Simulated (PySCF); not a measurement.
CrF$_{2}$O$_{2}$ (SMILES [O]=[Cr](=[O])([F])[F]), singlet, geometry from GFN2-xTB (such geometries of metal compounds can be far from the true shape).

Input for PySCF:
```python
from pyscf import gto, scf, dft

mol = gto.M(
    atom='''
Cr    0.05209847   -0.00918190    0.01711959
O     1.23511899   -0.33445517   -0.92728600
O     0.50205912    0.02829272    1.49812372
F    -0.56708148    1.48699299   -0.39379254
F    -1.11600608   -1.19036352   -0.15927100
''',
    basis='cc-pvdz',
    verbose=4,
)

mf = dft.RKS(mol)
mf.xc = 'blyp'
mf = mf.density_fit(auxbasis='def2-universal-jkfit')
mf.kernel()
```

Problem. Estimate the Mulliken (on the basis functions themselves) charges in atom order that DF-BLYP/cc-pVDZ (PySCF) returns for this input.

Solution. Cr1 0.67, O2 -0.16, O3 -0.16, F4 -0.17, F5 -0.17

Problem. Give the HOMO energy at the level DF-BLYP/cc-pVDZ.

Solution. -8.54 eV

Problem. What is the computed number of basis functions (DF-BLYP/cc-pVDZ)?

Solution. 99
